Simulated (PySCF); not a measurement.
**Computed structure and properties of [Dy(NC)2]+**

System: [Dy(NC)2]+ (singlet in the valence; each metal's 4f electrons, 9 of them, lie in its core potential, out of spins and levels); start: template (C2v). Method: PySCF 2.14.0, RKS PBE0, Dy lcecp-1-SVP with ECP55, N def2-SVP, C def2-SVP; non-relativistic Hamiltonian with scalar-relativistic core potentials where named; density fitting; no spin-orbit coupling.

Input of the relaxation:

```python
mol = gto.M(atom='''
Dy     0.00000     0.00000    -0.28300
N      2.12850    -0.00000     0.66960
C      3.20560    -0.00000     1.15160
N     -2.12850     0.00000     0.66960
C     -3.20560     0.00000     1.15160''',
    basis={'Dy': 'lcecp-1-SVP', 'N': 'def2-SVP', 'C': 'def2-SVP'},
    ecp={'Dy': 'lcecp-1-SVP'},
    charge=1, spin=0)
mf = dft.RKS(mol, xc='PBE0')
mf.grids.atom_grid = (50, 194)  # f atoms: unpruned, at least (60, 302)
mf = mf.density_fit()  # fitting sets: Dy AutoAux, N def2-universal-JKFIT, C def2-universal-JKFIT
mf.conv_tol = 1e-08; mf.max_cycle = 55
mf.kernel(dm0)  # dm0: converged density of the start geometry
# quasi-Newton relaxation in Cartesian coordinates to a largest gradient under 0.00045 Eh/bohr, steps kept in the point group
```

Run from Python with OMP_NUM_THREADS=2; the lines above give its settings. Where DIIS fails, smearing, a level shift and second-order steps follow.
It took 30 s on 2 threads of Arm Neoverse V2, on a shared host, from the converged density of the start.

Course of the relaxation:

```
step  energy above end (eV)  largest force component within the symmetry (eV/Å)
   0                 0.8393                                               4.114
   1                 0.3547                                               1.970
   2                 0.1274                                               0.871
   3                 0.0864                                               0.323
   4                 0.0437                                               0.545
   5                 0.0180                                               0.372
   6                 0.0061                                               0.119
   7                 0.0048                                               0.089
   8                 0.0042                                               0.119
   9                 0.0024                                               0.237
  10                 0.0011                                               0.169
  11                 0.0001                                               0.071
  12                 0.0001                                               0.059
  13                 0.0000                                               0.016
```

Relaxed geometry (C2v):

```xyz
5

Dy    0.0000    0.0000   -0.5537
N     1.7365    0.0000    0.6280
C     2.7081    0.0000    1.3286
N    -1.7365    0.0000    0.6280
C    -2.7081    0.0000    1.3286
```

```csv
contact,Å
Dy1–N2 (NC),2.100
Dy1–N4 (NC),2.100
```

On the finer grid (75, 302):

| Quantity | Value |
| --- | --- |
| HOMO | -12.84 eV |
| LUMO | -8.42 eV |
| Dipole about the centre of mass | 7.51 D |
| Set of Mulliken populations of Dy1 outside the core potential | s 2.20, p 6.15, d 1.02, f 0.05 |
| D3(BJ) dispersion energy (not in the energies) | -0.113 eV |

```tsv
atom	Mulliken (e)	Löwdin (e)	spin (e)
Dy1	1.58	1.27	0.00
N2	-0.34	-0.24	0.00
C3	0.05	0.10	0.00
N4	-0.34	-0.24	0.00
C5	0.05	0.10	0.00
```

The 4f levels lie in the core potential and are missing. Their spin isn't counted.

On the grid (50, 194), as all that follows. Harmonic modes: a minimum; lowest 62 cm⁻¹ (negative: unstable), highest 2088 cm⁻¹, zero-point energy 0.360 eV.

Taking off one NC (charge -1, singlet; the rest: singlet) in vacuum, both parts rigid, costs 13.94 eV; the small basis without counterpoise inflates it. Most of it is the attraction of opposite charges; other ways to part are cheaper, and one spin state was tried for the rest.

Rigid scan of NC along the line from its metal:

(distance to N2 (Å), energy (eV)): (1.80, 1.328), (1.90, 0.510), (2.00, 0.110), (2.10, 0.000), (2.20, 0.086), (2.30, 0.301), (2.50, 0.941), (2.80, 2.047), (3.20, 3.324), (3.70, 4.419)

One start shape was tried, so this needn't be the lowest isomer.

An lcecp potential fixes the number of 4f electrons, so in runs with it no electron can move into or out of that shell.
